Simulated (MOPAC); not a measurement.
MOPAC input (PM3):

```
PM3 FORCE THERMO(298,298) PRECISE LET UHF MS=0.5 GEO-OK AUX(PRECISION=9) THREADS=1
BaF

Ba    0.00000000 1    0.00000000 1   -0.35167078 1
F    -0.00000000 1   -0.00000000 1    1.91956605 1
```

From the last part of the output:

```
     F    2   2.299773   2.299826

          HEAT OF FORMATION =     -74.736852 KCALS/MOLE

          ZERO POINT ENERGY       0.691 KCAL/MOL

           NORMAL COORDINATE ANALYSIS (Total motion = 1 Angstrom)

   Root No.       1

                 1 Sig

                 483.6

           1   -0.1215
           2   -0.0000
           3    0.0000
           4    0.8785
           5   -0.0000
           6   -0.0000

           MASS-WEIGHTED COORDINATE ANALYSIS (NORMAL COORDINATES)

   Root No.       1

                 1 Sig

                 483.6

           1   -0.3486
           2   -0.0000
           3    0.0000
           4    0.9373
           5   -0.0000
           6   -0.0000

          DESCRIPTION OF VIBRATIONS

 VIBRATION          1    1Sig        ATOM PAIR     ENERGY CONTRIBUTION    RADIAL
 FREQUENCY           483.61         Ba1 -- F 2        +100.0% (100.0%)    100.0%
 TRANSITION DIPOLE   2.9623
 TRAVEL (Ang.)       0.0914
 REDUCED MASS       16.6895
 EFFECTIVE MASS     27.5959
 FORCE CONSTANT      2.2998

      SYMMETRY NUMBER FOR POINT-GROUP C*v =  1

          SYSTEM IS A GROUND STATE

 BaF

          MOLECULE IS LINEAR

          THERE ARE  1 GENUINE VIBRATIONS IN THIS SYSTEM
          THIS THERMODYNAMICS CALCULATION IS LIMITED TO
          MOLECULES WHICH HAVE NO INTERNAL ROTATIONS

                    CALCULATED THERMODYNAMIC PROPERTIES
                                          *
   TEMP. (K)   PARTITION FUNCTION   H.O.F.    ENTHALPY  HEAT CAPACITY ENTROPY
                                   KCAL/MOL   CAL/MOLE    CAL/K/MOL  CAL/K/MOL

 298.00  VIB.     0.1107D+01                   148.2219     1.2859     0.6997
         ROT.     0.1058D+04                   592.1869     1.9872    15.8260
         INT.     0.1171D+04                   740.4087     3.2731    16.5257
         TRA.     0.1890D+28                  1480.4672     4.9680    41.0476
         TOT.                      -74.737    2220.8759     8.2411    57.5733

   *: NOTE: HEATS OF FORMATION ARE RELATIVE TO THE
            ELEMENTS IN THEIR STANDARD STATE AT 298K
              (=  Standard Enthalpy of Formation).

            Hvib:  Zero-point energy is not included.
                   frequencies of less than zero cm-1 are not included.
            Hrot = (3/2)RT
            Htra = (3/2)RT + pV = (5/2)RT

            Heat capacity is Cp, not Cv

          For more information, see: HTTP://OpenMOPAC.net/Manual/thermochemistry.html

           FORCE CONSTANT IN CARTESIAN COORDINATES (Millidynes/A)

    ATOM   CHEMICAL       X               Y               Z
   NUMBER   SYMBOL  FORCE CONSTANT  FORCE CONSTANT  FORCE CONSTANT

      1      Ba        2.299773        0.000440        0.000440
      2       F        2.299773        0.000440        0.000440

 **********************
 *                    *
 * JOB ENDED NORMALLY *
 *                    *
 **********************

 == MOPAC DONE ==
```
